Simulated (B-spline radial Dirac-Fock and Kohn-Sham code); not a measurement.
# Ionisation of each subshell: Pa²⁺

System: Pa²⁺ in the configuration [Rn] 5f2 6d1, inside a Watson sphere of charge -2 and radius 1.8 Å (a model of the Madelung potential; inside it an electron's potential energy is raised by 16.0 eV); nuclear rms radius 5.6995 fm (A = 231).

The computed values come from a B-spline atomic structure program: ΔSCF Dirac-Fock with Breit, self-energy and vacuum polarisation, finite nucleus, configuration average. The model has no electron correlation. Energies are counted from the vacuum level.

All terms are in eV, carry their sign (relaxation lowers the binding energy) and add up to the binding energy; ⟨r⟩ is the mean radius of the orbital in the initial state.

```
subshell  −ε (Koopmans)  relaxation    Gaunt  retardation      QED  binding energy  ⟨r⟩ (bohr)
      1s       113410.7     -105.09  -511.17        49.28  -246.22        112597.5       0.014
      2s        21278.9      -63.58   -61.63         4.75   -40.42         21118.0       0.057
   2p1/2        20483.4      -69.32  -104.21        10.07    -2.93         20317.0       0.047
   2p3/2        16853.8      -63.46   -66.43        15.71    -5.19         16734.4       0.057
      3s         5433.3      -36.59   -12.03         0.91    -9.51          5376.1       0.149
   3p1/2         5072.9      -38.16   -20.48         1.62    -0.96          5014.9       0.141
   3p3/2         4230.3      -34.92   -12.57         3.15    -1.38          4184.5       0.159
   3d3/2         3660.4      -38.59    -9.09         0.88     0.68          3614.3       0.137
   3d5/2         3489.8      -37.52    -6.33         0.96     0.25          3447.1       0.143
      4s         1418.3      -17.65    -2.67         0.20    -2.50          1395.7       0.326
   4p1/2         1255.4      -17.78    -4.69         0.35    -0.19          1233.1       0.324
   4p3/2         1034.2      -16.08    -2.56         0.74    -0.31          1016.0       0.359
   4d3/2          773.0      -16.32    -1.40         0.11     0.20           755.6       0.357
   4d5/2          731.9      -15.81    -0.75         0.13     0.10           715.5       0.367
   4f5/2          387.8      -16.54     0.18        -0.10     0.18           371.5       0.359
   4f7/2          377.3      -16.27     0.47        -0.10     0.14           361.5       0.364
      5s          325.5       -7.88    -0.52         0.03    -0.60           316.5       0.687
   5p1/2          260.4       -7.59    -0.92         0.06    -0.02           251.9       0.716
   5p3/2          209.2       -6.80    -0.43         0.15    -0.05           202.0       0.791
   5d3/2          110.4       -6.06    -0.11         0.00     0.06           104.3       0.893
   5d5/2          102.7       -5.82     0.01         0.00     0.04           96.91       0.921
      5f           6.52       -3.13     0.11        -0.02     0.02            3.51       1.533
      6s          54.49       -2.80    -0.09         0.00    -0.12           51.48       1.535
   6p1/2          33.66       -2.48    -0.14         0.01     0.00           31.04       1.695
   6p3/2          24.52       -2.06    -0.06         0.02    -0.01           22.42       1.910
      6d           2.45       -0.08     0.00         0.00     0.00            2.38       4.647
```

For the deepest level, K (1s), the Breit terms make up -0.410 % of the binding energy, QED -0.219 % and orbital relaxation -0.093 %.
